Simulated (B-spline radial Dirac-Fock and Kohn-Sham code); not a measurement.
## Diagram lines of Bk⁵²⁺

System: the Bk⁵²⁺ ion in the configuration [Kr] 4d9.

Input file task.json (cfg lists n, l and occupation; rrms is the nuclear radius in fm):

```json
{"items": [{
  "Z": 97,
  "q": 52,
  "cfg": [[1, 0, 2], [2, 0, 2], [2, 1, 6], [3, 0, 2], [3, 1, 6], [3, 2, 10], [4, 0, 2], [4, 1, 6], [4, 2, 9]],
  "A": 247,
  "rrms": 5.8153,
  "do": ["binding"]
}]}
```

Run with: `python xray_run.py task.json out`

Level of theory: multi-electron Dirac-Fock with separately optimised hole states, Breit and Lamb-shift corrections added in first order; a B-spline atomic structure program. A line energy is the difference of two single-hole energies; the list is a selection of electric-dipole transitions between resolved j subshells. The model has no electron correlation.

```
 line  energy (keV)  wavelength (Å)
 K-N3       130.696        0.094865
 K-N2       130.318        0.095139
 K-M3       126.641        0.097902
 K-M2       125.454        0.098828
 K-L3       112.117         0.11058
 K-L2       107.181         0.11568
L1-N3        24.410         0.50791
L1-N2        24.033         0.51589
L2-N1        22.953         0.54017
L1-M3        20.356         0.60909
L2-M4        20.069         0.61778
L1-M2        19.168         0.64681
L3-N1        18.016         0.68817
L2-M1        17.873         0.69370
L3-M4        15.133         0.81930
L3-M1        12.937         0.95840
M1-N3        5.6420          2.1975
M1-N2        5.2644          2.3551
M2-N1        4.6799          2.6493
M3-N1        3.4928          3.5497
M4-N3        3.4457          3.5983
M4-N2        3.0681          4.0410
```

Values without a named source are computed, but for edge energies of neutral atoms, which are taken from tables.
